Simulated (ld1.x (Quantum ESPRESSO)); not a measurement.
## What one change does to a pseudopotential (polonium (Po), TM)

ld1.x (Quantum ESPRESSO) 7.5 input, shortened:

```
&input
   title='Po', zed=84., rel=1, dft='REVPBE', iswitch=3,
   config='[Xe] 4f14 5d10 6s2 6p3'
 /
 &inputp
   pseudotype=2, tm=.true., lloc=0,
   nlcc=.false.
 /
2
6P  2  1   3.00   0.00  2.45  2.45  0.0
6S  1  0   2.00   0.00  1.55  1.55  0.0
 &test
   configts(1)='6s2 6p3'
 /
```

All-electron outer shells of the reference configuration (revPBE, scalar-relativistic, ld1.x):

```
shell  level (eV)  outermost node (bohr)  outermost maximum (bohr)
   6s      -24.91                   0.96                      1.77
   6p      -12.90                   1.10                      2.24
```

Change: all radii scaled by about 1.27 (s 1.98, p 3.12 bohr).

Cutoffs: the cutoffs (Ry, on a coarse ladder) from which the occupation-weighted sum of valence levels, in a spherical-Bessel basis at the reference potential, stays within 10 and 1 mRy of its value at 400 Ry; they do not see the model core or the augmentation charge, which bear on the density cutoff. Errors are all-electron minus pseudo energies relative to the spin-unpolarised reference configuration.

**Question.** What does the change do?

**Answer.** The potential gets softer (50 Ry and 100 Ry → 30 Ry and 50 Ry); both files keep a bound ghost (d); of the 7 tests that both files solve, the error grows in 4 and shrinks in 2 by more than 15 % and 0.3 meV (median size 16.2 → 23.5 meV). A larger radius leaves more room for a smooth pseudo-wave, so fewer plane waves are needed.

| quantity | base | changed |
| --- | --- | --- |
| cutoff, loose | 50 Ry | 30 Ry |
| cutoff, tight | 100 Ry | 50 Ry |
| loose cutoff by channel (10 mRy a level) | p 10 Ry, s 35 Ry | p 6 Ry, s 25 Ry |
| bound ghosts | d | d |
| error for 6s2 6p4, meV [ΔE -9.15 eV] | +1.5 | +0.6 |
| error for 6s2 6p2, meV [ΔE 16.92 eV] | -16 | -22 |
| error for 6s2 6p1, meV [ΔE 42.32 eV] | -50 | -93 |
| error for 6s0 6p6, meV [ΔE 14.04 eV] | +77 | +78 |
| error for 6s1 6p4, meV [ΔE 12.15 eV] | +12 | +23 |
| error for 6s2 6p0, meV [ΔE 76.77 eV] | -32 | -199 |
| error for 6s2 6p4.3, meV [ΔE -10.52 eV] | +1.5 | +0.6 |

 A true bound ghost makes a file unfit for plane-wave use even where its test errors are small: the radial tests pick states by their node count and pass the ghost by.

Run times: two timed runs behind this took 2 s of wall time each, on one thread (processor not recorded).
